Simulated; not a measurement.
Reactions of CH5BO, SMILES `BCO`.

Computed with an electronic-structure code on PBE0-D4/def2-TZVP structures; ΔE is electronic, products minus reactants. CBS: MP2 limit from def2 TZ/QZ plus the TZ coupled-cluster correction, frozen cores. This one scheme is used for every species. Functionals use def2-TZVPP. B3LYP here is the variant with VWN-RPA as its local correlation; programs differ in this. Scalar relativity is left out up to krypton. Each species was taken in one conformer, which may not be the lowest. Close contacts that the SMILES don't draw, and that count in the energies: O···B 1.68 Å in `BCO`.

```
                                     reaction  B3LYP-D4 (kcal/mol)  HF/CBS(def2) (kcal/mol)  PBE0-D4 (kcal/mol)
            `BCO` + `C=C=N` → `BCN=C=C` + H₂O                 -8.9                    -13.5                -7.4
     `BCO` + `O[SiH2]F` → `BO[SiH2]F` + CH₃OH                -33.1                    -41.9               -29.4
 `BCO` + `C1N[SiH2]1` → `BN1C[SiH2]1` + CH₃OH                -36.4                    -42.1               -33.1
                  `BCO` + HCl → `BCl` + CH₃OH                -23.6                    -31.1               -21.5
`BCO` + `C[NH][ZnH]` → `B[N](C)[ZnH]` + CH₃OH                -39.7                    -44.4               -37.7
                 `BCO` + CH₃OH → `COCO` + BH₃                  7.1                     -1.5                10.2
     `BCO` + `F[SiH2]F` → `OC[SiH](F)F` + BH₃                  3.3                     -2.2                 5.7
```

Problem. Give the CCSD(T)/CBS values in the same order. (Estimate.)

Solution. The calculation gave: -9.1, -31.4, -33.9, -22.4, -38.8, 8.8, 4.7 kcal/mol.

Largest T1 diagnostic: 0.016, for `B[N](C)[ZnH]`.

Wall times of runs on species here (2 to 11 atoms): PBE0-D4/def2-TZVPP single point (17 runs), 0.2 to 3.1 s each; B3LYP-D4/def2-TZVPP single point (17 runs), 0.25 to 5.5 s each; PBE0-D4/def2-TZVP relaxation (17 runs), 0.65 s to 1.7 min each; PBE0-D4/def2-TZVP vibrational analysis (14 runs), 0.8 s to 3 min each. They ran on 2 to 4 threads of various AMD EPYC, Arm Neoverse and Intel Xeon processors (where recorded). Some hosts were shared with other jobs. The program was a development build.
